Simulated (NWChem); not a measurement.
```csv
,SMILES,formula,geometry optimised at
A,S[Si]Cl,"SiHSCl, singlet",PBE0/def2-SVP
B,[F][In],"InF, singlet",PBE0/def2-SVP
C,[NH]=[Mo](=[O])([OH])[Cl],MoNH2O2Cl,PBE0/def2-SVP
D,[F][WH]([F])([F])([F])[F],WHF5,PBE0/def2-SVP
```

Question: Rank by dipole moment, lowest first, as NWChem gives it at N12/def2-SVP; def2 core potentials past Kr. Flexible species stand in one conformer each, which need not be the lowest.

Answer: D (0.16 D), A (1.73 D), B (2.84 D), C (3.24 D)
